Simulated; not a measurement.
# Nudged elastic band run: AlF2H3Si

Input file:

```yaml
crystal:
  periodic: [false, false, false]
  atoms:
    - { symbol: F, position_ang: [1.17924, -0.629602, 2.328211] }
    - { symbol: Al, position_ang: [0.631523, -0.930459, 0.760857] }
    - { symbol: F, position_ang: [0.90794, -2.482568, 0.15902] }
    - { symbol: Si, position_ang: [-0.488792, 0.740208, -0.598091] }
    - { symbol: H, position_ang: [0.333641, 1.002241, -1.824193] }
    - { symbol: H, position_ang: [-0.677839, 2.019825, 0.155783] }
    - { symbol: H, position_ang: [-1.824613, 0.212355, -1.027188] }
basis:
  gaussian: { orbitals: cc-pVDZ }
hamiltonian:
  xc: pbe0
neb:
  order_check: false
  images: 5
  f_tol: 0.05
  max_iterations: 60
  initial_path: idpp
  final_atoms:
    - { symbol: F, position_ang: [2.29932525, -0.95601901, 1.00682238] }
    - { symbol: Al, position_ang: [0.6305344, -0.93326325, 0.7597493] }
    - { symbol: F, position_ang: [-0.25648005, -2.14752935, 1.52536923] }
    - { symbol: Si, position_ang: [-0.46953954, 0.73591361, -0.61869102] }
    - { symbol: H, position_ang: [0.51559502, 1.73463771, -1.1415811] }
    - { symbol: H, position_ang: [-1.5125431, 1.44272368, 0.19393983] }
    - { symbol: H, position_ang: [-1.14579198, 0.05553661, -1.77120961] }
```

Launched with:

```bash
$ dft run input.yaml --threads 1 --pin off --max-ram 2048MiB --backend cpu --events-out ev --progress --plain --runs-dir out
```

Output, in part (warnings, iteration lines, the closing report on the highest movable image, with atoms numbered from 0):

```
NEB end point (image 0): max|allowed force component| = 1.223e-2 eV/Å (the criterion of neb.relax_end_points is 1.000e-2)
NEB end point (image 6): max|allowed force component| = 2.977e-3 eV/Å (the criterion of neb.relax_end_points is 1.000e-2)
NEB iter   1: max|band force component| = 1.444e0 eV/Å  barrier→ = 0.1981 eV  barrier← = 0.1982 eV  Δτ_max = 0.0775 Å  (168 SCF iters)
NEB iter   2: max|band force component| = 4.777e-1 eV/Å  barrier→ = 0.0404 eV  barrier← = 0.0405 eV  CI = image 3  Δτ_max = 0.0811 Å  (135 SCF iters)
NEB iter   3: max|band force component| = 2.834e-1 eV/Å  barrier→ = 0.0149 eV  barrier← = 0.0150 eV  CI = image 4  Δτ_max = 0.1738 Å  (134 SCF iters)
NEB iter   4: max|band force component| = 6.204e-1 eV/Å  barrier→ = 0.0578 eV  barrier← = 0.0580 eV  CI = image 5  Δτ_max = 0.0876 Å  (137 SCF iters)
NEB iter   5: max|band force component| = 1.180e-1 eV/Å  barrier→ = 0.0031 eV  barrier← = 0.0032 eV  CI = image 5  Δτ_max = 0.0249 Å  (134 SCF iters)
NEB iter   6: max|band force component| = 6.109e-2 eV/Å  barrier→ = 0.0002 eV  barrier← = 0.0003 eV  CI = image 4  Δτ_max = 0.0081 Å  (120 SCF iters)
NEB iter   7: max|band force component| = 2.842e-2 eV/Å  barrier→ = 0.0001 eV  barrier← = 0.0002 eV  CI = image 4  Δτ_max = 0.0000 Å  (234 SCF iters)
Total energy: -19949.23469702 eV, -733.1208530385 hartree
Atom 0 at     2.068256    -0.625059     1.557106 Å, force    -0.016475     0.004011    -0.013342 eV/Å
Atom 1 at     0.613295    -0.942644     0.762405 Å, force    -0.003474    -0.028392     0.006236 eV/Å
Atom 2 at    -0.058531    -2.469934     1.020253 Å, force     0.010412     0.027636    -0.006732 eV/Å
Atom 3 at    -0.468221     0.722340    -0.638530 Å, force     0.016680    -0.001751     0.025400 eV/Å
Atom 4 at     0.556953     1.506401    -1.397764 Å, force     0.008027     0.002645    -0.005346 eV/Å
Atom 5 at    -1.229965     1.663337     0.246635 Å, force    -0.007625     0.006670     0.000144 eV/Å
Atom 6 at    -1.420688     0.077559    -1.595705 Å, force    -0.007544    -0.010820    -0.006359 eV/Å
Dipole moment:    -0.200057     0.309194    -0.276270 e Å
```

The run converged. The top lies less than 8 meV above the higher end, about what the thresholds resolve: the motion is nearly free. A vibrational analysis at the climbing image gives one clearly imaginary mode, 44i cm⁻¹: a first-order saddle point.

Final band (atoms are numbered from 1 in the order of the input):

```json
{"image": "0", "path coordinate (Å)": "0.00", "energy (eV)": "0.000", "dihedral F3–Al2–Si4–H6 (°)": "178"}
{"image": "1", "path coordinate (Å)": "0.54", "energy (eV)": "0.000", "dihedral F3–Al2–Si4–H6 (°)": "159"}
{"image": "2", "path coordinate (Å)": "1.08", "energy (eV)": "0.000", "dihedral F3–Al2–Si4–H6 (°)": "139"}
{"image": "3", "path coordinate (Å)": "1.62", "energy (eV)": "0.000", "dihedral F3–Al2–Si4–H6 (°)": "118"}
{"image": "4", "path coordinate (Å)": "2.16", "energy (eV)": "0.000", "dihedral F3–Al2–Si4–H6 (°)": "98"}
{"image": "5", "path coordinate (Å)": "2.71", "energy (eV)": "0.000", "dihedral F3–Al2–Si4–H6 (°)": "77"}
{"image": "6", "path coordinate (Å)": "3.27", "energy (eV)": "0.000", "dihedral F3–Al2–Si4–H6 (°)": "57"}
```

The run took 4.2 min on 1 thread of Intel(R) Xeon(R) Processor @ 2.50GHz (Skylake/Cascade Lake), on a shared host, peak memory 0.17 GiB.
